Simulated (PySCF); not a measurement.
A mixed set of molecules.

All values: PBE0/def2-SVPD (PySCF) at PBE0-D3(BJ)/def2-SVP geometries, gas phase, one conformer each. Core orbitals are frozen in the response; Δα² is half the sum of the squared differences of the principal polarisabilities. Atoms past krypton carry effective core potentials. The calculation is non-relativistic apart from the core potentials, for germanium too.

(1) Rank by mean static polarisability, lowest first.
A. `[SiH3]O[SiH2][NH][GeH3]`
B. `C=CP1C=C1C(F)(F)F`
C. `[BH3-][NH2+]CC`
D. `C[c-]12->[Ti+]345([I])([I])([I])<-[cH]([cH]->3[cH]->41)[cH]->52`

(2) Rank by HOMO–LUMO gap, lowest first.
A. `C=CP1C=C1C(F)(F)F`
B. `C[c-]12->[Ti+]345([I])([I])([I])<-[cH]([cH]->3[cH]->41)[cH]->52`
C. `C([NH2+][BH3-])C`

(3) Rank by HOMO energy, highest first.
A. `C[c-]12->[Ti+]345([I])([I])([I])<-[cH]([cH]->3[cH]->41)[cH]->52`
B. `[NH]([SiH2]O[SiH3])[GeH3]`
C. `C=CP1C=C1C(F)(F)F`

Results:

(1) C (8.22 Å³), B (12.80 Å³), A (13.89 Å³), D (31.70 Å³).

(2) B (3.81 eV), A (5.84 eV), C (7.62 eV).

(3) A (-6.97 eV), C (-7.32 eV), B (-7.65 eV).

All values together:

```json
{"SMILES": "C[c-]12->[Ti+]345([I])([I])([I])<-[cH]([cH]->3[cH]->41)[cH]->52", "formula": "C6H7I3Ti", "μ (D)": "4.53", "HOMO (eV)": "-6.97", "LUMO (eV)": "-3.15", "α (Å³)": "31.70", "Δα (Å³)": "4.17", "electrons": "224", "α per electron (Å³)": "0.142", "ΔSCF removal energy (eV)": "–"}
{"SMILES": "[SiH3]O[SiH2][NH][GeH3]", "formula": "GeH9NOSi2", "μ (D)": "1.49", "HOMO (eV)": "-7.65", "LUMO (eV)": "-0.12", "α (Å³)": "13.89", "Δα (Å³)": "2.65", "electrons": "84", "α per electron (Å³)": "0.165", "ΔSCF removal energy (eV)": "9.48"}
{"SMILES": "C=CP1C=C1C(F)(F)F", "formula": "C5H4F3P", "μ (D)": "2.43", "HOMO (eV)": "-7.32", "LUMO (eV)": "-1.48", "α (Å³)": "12.80", "Δα (Å³)": "6.68", "electrons": "76", "α per electron (Å³)": "0.168", "ΔSCF removal energy (eV)": "9.26"}
{"SMILES": "[BH3-][NH2+]CC", "formula": "C2H10BN", "μ (D)": "5.65", "HOMO (eV)": "-7.63", "LUMO (eV)": "-0.01", "α (Å³)": "8.22", "Δα (Å³)": "1.73", "electrons": "34", "α per electron (Å³)": "0.242", "ΔSCF removal energy (eV)": "10.17"}
```

Conformers: `C[c-]12->[Ti+]345([I])([I])([I])<-[cH]([cH]->3[cH]->41)[cH]->52` (singlet state); `[SiH3:1][O:2][SiH2:3][NH:4][GeH3:5]` with Si1–O2–Si3–N4 -15°, O2–Si3–N4–Ge5 89°; `[CH2:1]=[CH:2][P:3]1[CH:4]=[C:5]1[C:6]([F:7])([F:8])[F:9]` with C1–C2–P3–C4 -157°; `[BH3-:1][NH2+:2][CH2:3][CH3:4]` with B1–N2–C3–C4 180°.

A dash marks a removal energy that wasn't run or isn't settled.

Cost: 4 timed runs behind this (TDDFT PBE0/def2-SVPD; inputs of 13 to 17 atoms) took 28 s to 3.1 min of wall time each, on 1 to 2 threads of AMD EPYC 9R45 or Arm Neoverse V2 (where recorded). Some hosts were shared, so the times are rough.
